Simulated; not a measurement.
A set of 12 reactions (substitution), with CCSD(T)/CBS values in kJ/mol:

```csv
reaction,ΔE
`C[O][InH][CH3]` + `[OH][Ti]([SH])([Cl])[Cl]` → `C[O][Ti]([SH])([Cl])[Cl]` + `C[O][InH2]`,60.1
`O[SiH](O)C[SiH](O)F` + NH₃ → `NC[SiH](O)O` + `O[SiH2]F`,137.2
`N#CC(C#N)=C(C#N)C#N` + `[OH][GaH2]` → `N#C[O][GaH2]` + `N#CC=C(C#N)C#N`,4.0
`[CH3][AlH][SiH2]C` + `OC[SiH2]O` → `COC[SiH2]O` + `[CH3][AlH][SiH3]`,75.2
`C[C](F)(F)[GeH3]` + H₂Se → `CC(F)(F)[SeH]` + GeH₄,14.2
`BOCCC` + `OB(O)[TeH]` → `C[Te]B(O)O` + `BOCC`,-15.5
`C#[C][InH][NH2]` + `CNCN` → `C#CN(C)CN` + `[NH2][InH2]`,71.6
`OC(O)(O)O[SiH3]` + H–F → `OC(O)(O)F` + `O[SiH3]`,5.5
`C/C=N/C` + `BCO` → `BCO/C=N/C` + CH₄,-24.3
`C[Se][AlH2]` + `[OH][Ti]([SH])([Cl])[Cl]` → `C[S][Ti]([OH])([Cl])[Cl]` + `[AlH2][SeH]`,-6.1
`O=CCOCF` + `CCCO` → `CCCOCF` + `O=CCO`,-15.4
`C=CCC#N` + H–F → `N#CCF` + `C=C`,87.5
```

Gas-phase electronic energies from the program, PBE0-D4/def2-TZVP geometries. CCSD(T)/CBS adds triple-zeta CCSD(T) − MP2 to the extrapolated MP2 energy (def2 sets, frozen cores). This one scheme is used for every species. Double bonds are as drawn, so ΔE can hold a change between cis and trans. DFT in def2-TZVPP. B3LYP here is the variant with VWN-RPA as its local correlation; programs differ in this. def2 core potentials past Kr. For Ga, Ge, In, Se, Te, Ti outer-core shells are correlated without core-valence functions, which leaves a few kJ/mol of doubt a bond. Scalar relativity is left out up to krypton. One conformer a species, not always the lowest. Close contacts that the SMILES don't draw, and that count in the energies: O···B 1.68 Å in `BCO`.

(1) Give the mean, mean absolute and largest difference (level minus CCSD(T)/CBS, kJ/mol) for: PBE-D4, ωB97X-V, ωB97M-V, B2PLYP, PBE, r2SCAN, PBE0, B3LYP, HF/def2-TZVPP, MP2/def2-TZVPP, CCSD/def2-TZVPP, HF/def2-QZVPP, HF/CBS(def2), MP2/CBS(def2). (Best estimate.)

The largest T1 diagnostic in the set is 0.026, for `[OH][Ti]([SH])([Cl])[Cl]` (customary mark 0.02).

CCSD(T)/CBS is a level of theory with its own doubt, and the functionals carry their triple-zeta basis error, so these figures describe this set and don't rank the functionals.

Results:

(1) Computed: 
```csv
level,mean,mean absolute,largest
PBE-D4,-6.2,6.9,-29.0
ωB97X-V,-6.5,7.8,-16.3
ωB97M-V,-3.9,5.4,-12.3
B2PLYP,-5.8,6.5,-14.4
PBE,-7.3,8.6,-25.7
r2SCAN,-6.2,7.6,-21.0
PBE0,-6.2,7.8,-21.3
B3LYP,-9.4,10.8,-24.2
HF/def2-TZVPP,-13.0,16.4,-42.3
MP2/def2-TZVPP,1.8,2.8,11.6
CCSD/def2-TZVPP,-2.1,4.2,-8.1
HF/def2-QZVPP,-13.0,16.4,-42.2
HF/CBS(def2),-13.0,16.4,-42.2
MP2/CBS(def2),3.2,4.9,13.4
```

Wall-clock times of runs on species here (2 to 15 atoms): PBE-D4/def2-TZVPP single point (46 runs), 0.2 to 4.4 s each on 2 to 4 threads, plus one NVIDIA H100 GPU for 5 of the runs; wB97X-V/def2-TZVPP single point (46 runs), 0.4 to 12 s each on 2 to 4 threads, plus one NVIDIA H100 GPU for 5 of the runs; MP2/def2-QZVPP single point (38 runs), 4.3 to 36 s each on 2 to 4 threads, plus one NVIDIA H100 GPU for 5 of the runs; PBE0-D4/def2-TZVP vibrational analysis (34 runs), 1.2 s to 3.1 min each on 2 to 4 threads, plus one NVIDIA H100 GPU for one of the runs. They ran on various AMD EPYC, Arm Neoverse and Intel Xeon processors (where recorded). Some hosts and some GPUs were shared, so the times are rough. The program was a development build.
